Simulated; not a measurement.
Problem. Species: Cm III. Configuration: [Rn] 5f7.75 6f0.25 (fractional occupations, a model configuration). All-electron calculation, scalar-relativistic Kohn-Sham, AM05, spin-polarised, spherical densities, finite nucleus; open shells are filled with parallel spins first (spin-orbit coupling, left out, can overturn this in heavy ions); Fermi nuclear charge, rms radius 5.8153 fm. Program: a radial shooting solver on a logarithmic mesh with Libxc functionals. Some entries of the table are withheld. Estimate them.

| orbital | occ. | eigenvalue (eV) | <r> (bohr) | r(max) (bohr) |
|---|---|---|---|---|
| 1s down | 1 | -128625.8 | 0.01281 | 0.007516 |
| 1s up | 1 | -128625.8 | 0.01281 | 0.007516 |
| 2s up | 1 | -24465.79 | 0.05374 | 0.04522 |
| 2s down | 1 | -24465.75 | 0.05374 | 0.04522 |
| 2p up | 3 | -20031.26 | 0.05066 | 0.03910 |
| 2p down | 3 | -20031.22 | 0.05066 | 0.03910 |
| 3s up | 1 | -6272.998 | 0.1388 | 0.1283 |
| 3s down | 1 | -6272.302 | 0.1388 | 0.1283 |
| 3p up | 3 | -5054.069 | 0.1439 | 0.1321 |
| 3p down | 3 | -5053.342 | 0.1439 | 0.1321 |
| 3d up | 5 | -4061.078 | 0.1312 | 0.1082 |
| 3d down | 5 | -4060.493 | 0.1312 | 0.1082 |
| 4s up | 1 | -1647.984 | 0.2991 | 0.2850 |
| 4s down | 1 | -1647.481 | 0.2991 | 0.2850 |
| 4p up | 3 | -1250.243 | 0.3240 | 0.3067 |
| 4p down | 3 | -1249.786 | 0.3239 | 0.3067 |
| 4d up | 5 | -872.9101 | 0.3353 | 0.3093 |
| 4d down | 5 | -872.4041 | 0.3352 | 0.3093 |
| 4f up | 7 | -481.5530 | 0.3276 | 0.2660 |
| 4f down | 7 | -480.8270 | 0.3275 | 0.2661 |
| 5s up | 1 | -385.2639 | 0.6139 | 0.5854 |
| 5s down | 1 | -383.0075 | 0.6127 | 0.5847 |
| 5p up | 3 | -259.5707 | 0.6936 | 0.6528 |
| 5p down | 3 | -256.7175 | 0.6917 | 0.6517 |
| 5d up | 5 | -133.6518 | 0.8073 | 0.7328 |
| 5d down | 5 | -130.2450 | 0.8050 | 0.7306 |
| 6s up | 1 | -69.9355 | 1.348 | 1.235 |
| 6s down | 1 | -66.5997 | 1.361 | 1.240 |
| 6p up | 3 | -40.1085 | 1.675 | 1.488 |
| 6p down | 3 | -37.6487 | 1.706 | 1.504 |
| 5f up | 7 | -20.3708 | 1.235 | 0.9257 |
| 5f down | 0.75 | -17.0017 | 1.281 | 0.9240 |
| 6f up | 0.25 | -5.0511 | 7.020 | (1) |

Solution. 
(1) 6f up r(max) (bohr): 6.453

The run behind this took 0.38 s (wall time) on one thread (processor not recorded).
